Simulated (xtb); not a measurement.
C₂H₄ClFOSi, SMILES CC(=O)[Si@@H](F)Cl. All values are semi-empirical tight-binding results from xtb (GFN2-xTB unless named), good for trends rather than for accurate numbers. Geometry: GFN2-xTB. The structure was generated by enumeration; whether it is a known compound was not checked. One conformer was computed; it need not be the lowest.

```
Quantity                                        Value
--------------------------------------  -------------
orbital gap                                   2.86 eV
dipole moment                                  1.14 D
zero-point energy                       36.4 kcal/mol
G − E(el) at 298.15 K (modified RRHO)   15.3 kcal/mol
static polarisability (D4 model)           72.1 bohr³
solvation energy, GFN2-xTB/ALPB(water)  -1.7 kcal/mol
solvation energy, GFN2-xTB/ALPB(dmso)   -5.7 kcal/mol
```
